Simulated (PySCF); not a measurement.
PySCF input (CCSD(T)/cc-pVDZ):

```python
from pyscf import gto, scf, mp, cc as ccmod

mol = gto.M(
    atom='''
    O    -0.58891706   -0.84155214   -0.85374303
    S     0.17772221   -0.17737330    0.19048783
    O     0.28230670    1.27050188    0.30006393
    H    -0.39067237   -0.59362512    1.38162746
    ''',
    basis='cc-pvdz',
    charge=0,
    spin=1,
    verbose=4,
)

mf = scf.UHF(mol)
mf.conv_tol = 1e-10
mf.max_cycle = 100
mf.kernel()
mo, _, stable, _ = mf.stability(return_status=True)
if not stable:
    mf.kernel(mf.make_rdm1(mo, mf.mo_occ))
mp2 = mp.MP2(mf, frozen=7).run()
cc = ccmod.CCSD(mf, frozen=7)
cc.max_cycle = 100
cc.kernel()
et = cc.ccsd_t()
print(f'E(CCSD(T)) = {cc.e_tot + et:.9f}')
```

Output:

```
PySCF version 2.14.0

[INPUT] verbose = 4
[INPUT] num. atoms = 4
[INPUT] num. electrons = 33
[INPUT] charge = 0
[INPUT] spin (= nelec alpha-beta = 2S) = 1
[INPUT] symmetry False subgroup None
[INPUT] Mole.unit = angstrom
[INPUT] Symbol           X                Y                Z      unit          X                Y                Z       unit  Magmom
[INPUT]  1 O     -0.588917060000  -0.841552140000  -0.853743030000 AA   -1.112891953484  -1.590303064142  -1.613340507456 Bohr   0.0
[INPUT]  2 S      0.177722210000  -0.177373300000   0.190487830000 AA    0.335846303152  -0.335186958810   0.359969828763 Bohr   0.0
[INPUT]  3 O      0.282306700000   1.270501880000   0.300063930000 AA    0.533482346130   2.400900593945   0.567038647561 Bohr   0.0
[INPUT]  4 H     -0.390672370000  -0.593625120000   1.381627460000 AA   -0.738263783735  -1.121788897462   2.610897505578 Bohr   0.0

nuclear repulsion = 116.156548512793
number of shells = 18
number of NR pGTOs = 100
number of NR cGTOs = 51
basis = cc-pvdz
ecp = {}

******** <class 'pyscf.scf.uhf.UHF'> ********
method = UHF
initial guess = minao
damping factor = 0
level_shift factor = 0
DIIS = <class 'pyscf.scf.diis.CDIIS'>
diis_start_cycle = 1
diis_space = 8
diis_damp = 0
SCF conv_tol = 1e-10
SCF conv_tol_grad = None
SCF max_cycles = 100
direct_scf = True
direct_scf_tol = 1e-13
number electrons alpha = 17  beta = 16
Set gradient conv threshold to 1e-05
init E= -548.468334525245
  alpha nocc = 17  HOMO = -0.210571518180199  LUMO = 0.114012087702767
  beta  nocc = 16  HOMO = -0.43157444996303  LUMO = -0.210571518180199

WARN: HOMO -0.210571518180199 >= LUMO -0.210571518180199

cycle= 1 E= -547.54465233991  delta_E= 0.924  |g|= 0.593  |ddm|= 1.61
  alpha nocc = 17  HOMO = -0.403289940204123  LUMO = 0.102924354701885
  beta  nocc = 16  HOMO = -0.409454374119309  LUMO = -0.0523545241396208
  HOMO = -0.403289940204  LUMO = -0.0523545241396  gap/eV = 9.54944
cycle= 2 E= -547.629127804759  delta_E= -0.0845  |g|= 0.434  |ddm|= 0.685
  alpha nocc = 17  HOMO = -0.427271314253427  LUMO = 0.145529092818569
  beta  nocc = 16  HOMO = -0.462903613593071  LUMO = -0.0222263259028934
  HOMO = -0.427271314253  LUMO = -0.0222263259029  gap/eV = 11.02184
cycle= 3 E= -547.702073625402  delta_E= -0.0729  |g|= 0.0462  |ddm|= 0.277
  alpha nocc = 17  HOMO = -0.4266225595857  LUMO = 0.156395254942966
  beta  nocc = 16  HOMO = -0.445619994878856  LUMO = 0.00135612452397815
  HOMO = -0.426622559586  LUMO = 0.00135612452398  gap/eV = 11.64589
cycle= 4 E= -547.704150822476  delta_E= -0.00208  |g|= 0.0189  |ddm|= 0.0559
  alpha nocc = 17  HOMO = -0.434585240656025  LUMO = 0.15508044855207
  beta  nocc = 16  HOMO = -0.446388555600158  LUMO = 0.00370587253781407
  HOMO = -0.434585240656  LUMO = 0.00370587253781  gap/eV = 11.92651
cycle= 5 E= -547.70470419245  delta_E= -0.000553  |g|= 0.00873  |ddm|= 0.0341
  alpha nocc = 17  HOMO = -0.43506309731869  LUMO = 0.154571622310184
  beta  nocc = 16  HOMO = -0.443102970036055  LUMO = 0.00667887980726478
  HOMO = -0.435063097319  LUMO = 0.00667887980726  gap/eV = 12.02041
cycle= 6 E= -547.704902137919  delta_E= -0.000198  |g|= 0.0045  |ddm|= 0.0224
  alpha nocc = 17  HOMO = -0.435414623778473  LUMO = 0.15471542939349
  beta  nocc = 16  HOMO = -0.442475976806438  LUMO = 0.00753366390803389
  HOMO = -0.435414623778  LUMO = 0.00753366390803  gap/eV = 12.05324
cycle= 7 E= -547.704968940828  delta_E= -6.68e-05  |g|= 0.00204  |ddm|= 0.0152
  alpha nocc = 17  HOMO = -0.435018047860413  LUMO = 0.154742075724871
  beta  nocc = 16  HOMO = -0.441877257220362  LUMO = 0.00788125186940114
  HOMO = -0.43501804786  LUMO = 0.0078812518694  gap/eV = 12.05190
cycle= 8 E= -547.704985658869  delta_E= -1.67e-05  |g|= 0.00088  |ddm|= 0.00871
  alpha nocc = 17  HOMO = -0.434968603513491  LUMO = 0.154713940745814
  beta  nocc = 16  HOMO = -0.441743295521792  LUMO = 0.00783865704228681
  HOMO = -0.434968603513  LUMO = 0.00783865704229  gap/eV = 12.04940
cycle= 9 E= -547.704988686013  delta_E= -3.03e-06  |g|= 0.000443  |ddm|= 0.00357
  alpha nocc = 17  HOMO = -0.434967789513606  LUMO = 0.154685533579042
  beta  nocc = 16  HOMO = -0.44172633121555  LUMO = 0.00788470775702033
  HOMO = -0.434967789514  LUMO = 0.00788470775702  gap/eV = 12.05063
cycle= 10 E= -547.704989542812  delta_E= -8.57e-07  |g|= 0.00017  |ddm|= 0.00241
  alpha nocc = 17  HOMO = -0.434971033791816  LUMO = 0.154684074356686
  beta  nocc = 16  HOMO = -0.441755568869851  LUMO = 0.00791447429944148
  HOMO = -0.434971033792  LUMO = 0.00791447429944  gap/eV = 12.05153
cycle= 11 E= -547.704989655575  delta_E= -1.13e-07  |g|= 5.99e-05  |ddm|= 0.000923
  alpha nocc = 17  HOMO = -0.434972521670812  LUMO = 0.154681805324833
  beta  nocc = 16  HOMO = -0.441786570576232  LUMO = 0.00791345419033762
  HOMO = -0.434972521671  LUMO = 0.00791345419034  gap/eV = 12.05154
cycle= 12 E= -547.704989667123  delta_E= -1.15e-08  |g|= 2.34e-05  |ddm|= 0.00024
  alpha nocc = 17  HOMO = -0.434970761928182  LUMO = 0.15468142609992
  beta  nocc = 16  HOMO = -0.441800916579381  LUMO = 0.00791422037272582
  HOMO = -0.434970761928  LUMO = 0.00791422037273  gap/eV = 12.05151
cycle= 13 E= -547.704989668744  delta_E= -1.62e-09  |g|= 8.66e-06  |ddm|= 7.96e-05
  alpha nocc = 17  HOMO = -0.434970721818807  LUMO = 0.154680581491045
  beta  nocc = 16  HOMO = -0.44180719689804  LUMO = 0.00791326040512486
  HOMO = -0.434970721819  LUMO = 0.00791326040512  gap/eV = 12.05149
cycle= 14 E= -547.704989668944  delta_E= -2e-10  |g|= 2.96e-06  |ddm|= 2.96e-05
  alpha nocc = 17  HOMO = -0.434969926137483  LUMO = 0.154680686789859
  beta  nocc = 16  HOMO = -0.441808048253063  LUMO = 0.00791378447884794
  HOMO = -0.434969926137  LUMO = 0.00791378447885  gap/eV = 12.05148
cycle= 15 E= -547.704989668959  delta_E= -1.55e-11  |g|= 1.31e-06  |ddm|= 7.98e-06
  alpha nocc = 17  HOMO = -0.434970013529804  LUMO = 0.15468054814883
  beta  nocc = 16  HOMO = -0.44180840167689  LUMO = 0.00791352908745457
  HOMO = -0.43497001353  LUMO = 0.00791352908745  gap/eV = 12.05148
Extra cycle  E= -547.704989668963  delta_E= -3.41e-12  |g|= 8.9e-07  |ddm|= 1.56e-06
converged SCF energy = -547.704989668963  <S^2> = 0.78032625  2S+1 = 2.0300997
uhf_internal: lowest eigs of H = [0.05958127 0.20938146 0.24895423]
<class 'pyscf.scf.uhf.UHF'> wavefunction is stable in the internal stability analysis

******** <class 'pyscf.mp.ump2.UMP2'> ********
nocc = (np.int64(10), np.int64(9)), nmo = (44, 44)
frozen orbitals 7
E(UMP2) = -548.211790485343  E_corr = -0.506800816380221
E(SCS-UMP2) = -548.19090204799  E_corr = -0.485912379026705
E_corr(same-spin) = -0.141056077649492
E_corr(oppo-spin) = -0.365744738730729

******** <class 'pyscf.cc.uccsd.UCCSD'> ********
CC2 = 0
CCSD nocc = (np.int64(10), np.int64(9)), nmo = (44, 44)
frozen orbitals 7
max_cycle = 100
direct = 0
conv_tol = 1e-07
conv_tol_normt = 1e-06
diis_space = 6
diis_start_cycle = 0
diis_start_energy_diff = 1e+09
Init t2, MP2 energy = -0.506800809429614
Init E_corr(UCCSD) = -0.50680080943022
cycle = 1  E_corr(UCCSD) = -0.494237908843629  dE = 0.0125629006  norm(t1,t2) = 0.122474
cycle = 2  E_corr(UCCSD) = -0.514773885684545  dE = -0.0205359768  norm(t1,t2) = 0.0404457
cycle = 3  E_corr(UCCSD) = -0.513647630787046  dE = 0.0011262549  norm(t1,t2) = 0.0276775
cycle = 4  E_corr(UCCSD) = -0.516884390133017  dE = -0.00323675935  norm(t1,t2) = 0.0123214
cycle = 5  E_corr(UCCSD) = -0.517017652857128  dE = -0.000133262724  norm(t1,t2) = 0.00396779
cycle = 6  E_corr(UCCSD) = -0.516742415274014  dE = 0.000275237583  norm(t1,t2) = 0.00207772
cycle = 7  E_corr(UCCSD) = -0.516765257401044  dE = -2.2842127e-05  norm(t1,t2) = 0.00122827
cycle = 8  E_corr(UCCSD) = -0.516841970882218  dE = -7.67134812e-05  norm(t1,t2) = 0.000566051
cycle = 9  E_corr(UCCSD) = -0.516824640729649  dE = 1.73301526e-05  norm(t1,t2) = 0.000259515
cycle = 10  E_corr(UCCSD) = -0.516827161700925  dE = -2.52097128e-06  norm(t1,t2) = 0.000112399
cycle = 11  E_corr(UCCSD) = -0.516823897291325  dE = 3.2644096e-06  norm(t1,t2) = 4.47754e-05
cycle = 12  E_corr(UCCSD) = -0.516824023444249  dE = -1.26152924e-07  norm(t1,t2) = 2.21252e-05
cycle = 13  E_corr(UCCSD) = -0.516823569005885  dE = 4.54438364e-07  norm(t1,t2) = 1.017e-05
cycle = 14  E_corr(UCCSD) = -0.516823478363233  dE = 9.06426515e-08  norm(t1,t2) = 5.24159e-06
cycle = 15  E_corr(UCCSD) = -0.516823348693506  dE = 1.29669728e-07  norm(t1,t2) = 2.39085e-06
cycle = 16  E_corr(UCCSD) = -0.516823345987041  dE = 2.70646494e-09  norm(t1,t2) = 1.38682e-06
cycle = 17  E_corr(UCCSD) = -0.516823307535058  dE = 3.84519828e-08  norm(t1,t2) = 8.31528e-07
UCCSD converged
E(UCCSD) = -548.221812976498  E_corr = -0.5168233075350579
UCCSD(T) correction = -0.0176933382423353
E(CCSD(T)) = -548.239506315
```
